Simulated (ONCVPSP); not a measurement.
# californium (Cf): one change to an ONCV potential, before and after

```json
{"Element": "Cf (Z = 98)", "Generator": "ONCVPSP 4.0.1", "Type": "optimised norm-conserving Vanderbilt (ONCV)", "Functional": "PBE", "Relativity": "scalar-relativistic", "Frozen core": "[Xe] 4f14 5d10", "Valence charge": "20", "Reference configuration": "5f9 6s2 6p6 (charge +3)", "Partial waves": "6s: rc 1.55 bohr, ncon 3, nbas 6, qcut 4.8 1/bohr, 2 projectors, debl 0.7 Ha; 6p: rc 1.70 bohr, ncon 5, nbas 9, qcut 4.3 1/bohr, 2 projectors, debl 3.8 Ha; d scattering state at 0.03 Ha: rc 1.50 bohr, ncon 4, nbas 7, qcut 6.5 1/bohr, 3 projectors, debl 3.5 Ha; 5f: rc 1.50 bohr, ncon 3, nbas 8, qcut 9.6 1/bohr, 1 projector", "Local potential": "polynomial inside 1.10 bohr (lpopt 5, dvloc0 0 Ha)", "Core correction": "none"}
```

In the s channel the program set the typed energies aside and used -3.116, 0.250 Ha. In the d channel the program set the typed energies aside and used 0.050, 3.550, 7.050 Ha.

Change: local potential polynomial inside 1.10 bohr (lpopt 5, dvloc0 2.5 Ha).

Cutoffs: the cutoffs (Ha) at which the residual kinetic energy of the hardest occupied pseudo-wave falls to 1 and 0.1 mHa per electron; they do not see the model core or the augmentation charge, which bear on the density cutoff. Errors are all-electron minus pseudo energies relative to the spin-unpolarised reference configuration.

Task: What does the change do?

Result: The potential gets neither clearly harder nor softer (76 Ha and 91 Ha → 76 Ha and 91 Ha); both files keep a bound ghost (d, s); the lowest positive-energy flag moves from p at 9.9 eV to p at 47.5 eV; the errors of the 4 common tests hardly move; the range in which the s phases agree widens (upper end 3.8 → at the end of the scan); the range in which the p phases agree widens (upper end 0.3 → 4.3).

| quantity | base | changed |
| --- | --- | --- |
| cutoff, loose | 76 Ha | 76 Ha |
| cutoff, tight | 91 Ha | 91 Ha |
| bound ghosts | s, d | s, d |
| GHOST(+) flags under 300 eV | p at 9.9 eV, d at 174.1 eV | p at 47.5 eV |
| error for 5f10 6s2 6p6 7s2, meV [ΔE -44.42 eV] | -30 | -31 |
| error for 5f10 6s2 6p6 7s1, meV [ΔE -37.82 eV] | -32 | -32 |
| error for 5f10 6s2 6p6, meV [ΔE -25.49 eV] | -33 | -33 |
| error for 5f10 6s2 6p5 7s2, meV [ΔE -15.36 eV] | -74 | -75 |
| s: phases at 1.57 bohr within 0.05 rad from the reference energy up to (Ha; the scan ends near 5) | 3.8 | to the end of the scan |
| p: phases at 1.72 bohr within 0.05 rad from the reference energy up to (Ha; the scan ends near 5) | 0.3 | 4.3 |
| d: phases at 1.52 bohr within 0.05 rad from the reference energy up to (Ha; the scan ends near 5) | to the end of the scan | to the end of the scan |
| f: phases at 1.52 bohr within 0.05 rad from the reference energy up to (Ha; the scan ends near 5) | 1.2 | 1.2 |

 A true bound ghost makes a file unfit for plane-wave use even where its test errors are small: the radial tests pick states by their node count and pass the ghost by.

Cost: of two timed runs behind this, the shorter needed 4.4 s of wall time and the longer 4.5 s, on one thread (processor not recorded).
